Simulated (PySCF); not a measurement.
NMR data simulated for an unnamed compound:

1H NMR (500 MHz, computed): δ 5.72 (br, 1H), 3.86 (s, 2H), 3.38 (s, 3H), 3.12 (d, 3H).

13C{1H} NMR (computed): δ 169.7 (C), 77.1 (CH2), 60.0 (CH3), 25.5 (CH3).

Averaged over atoms made equivalent by symmetry, fast rotation or ring inversion, non-relativistic Hamiltonian, no solvent model, single conformer. Shielding tensors at PBE0/pcSseg-1 (GIAO); geometry from GFN2-xTB; PySCF 2.14.0 with density-fitted response routines.

Referencing at the same level of theory: TMS for 1H, 13C.

Problem. Which of these does the molecule contain: a Si–H bond, an N-methyl group, a tert-butyl group, a (CH3)2CH unit, an amide, an NH or NH2 group?

Solution. 
- A Si–H bond: no.
- An N-methyl group: yes (δC 25.5; δH 3.12 (d)).
- A tert-butyl group: no.
- A (CH3)2CH unit: no.
- An amide: yes (δC 169.7).
- An NH or NH2 group: yes (δH 5.72 (br)).

The data belong to `CNC(=O)COC`, C4H9NO2; they needn't prove each group on their own.

Carbon signals by region: 1 in the far downfield region (above 160 ppm), 2 at 50–100 ppm, 1 below 50 ppm. Above 160 ppm: 169.7, amide carbonyl carbon.

OH/NH shifts are gas-phase values; hydrogen bonding in solution moves them, usually downfield. Amide-type NH protons are broadened by 14N but still split neighbouring CH signals. Shifts are as computed. Against solution values, carbons near 30 ppm lie about +3 ppm off and those near 130 ppm about +5 ppm. Of 1211 compounds with measured shifts, 218 miss one by over three times the rms of a fit or turn the order of signals round; such compounds aren't used in these exercises. Hydrogen bonding in solution deshields acid and N–H amide carbonyl carbons by as much as 10 ppm beyond these values. No couplings were computed; multiplicities are counted from neighbouring protons, with m where these are inequivalent, close in shift, in a saturated or five-membered ring or joined by F or P, and br s for small geminal =CH2 splittings.

Timing: a run of the PBE0/pcSseg-1 NMR shielding calculation behind this (16 atoms in its input) needed 18 s on one thread of Arm Neoverse V1, with a peak memory of 0.71 GiB. The host was shared, so the time is rough.
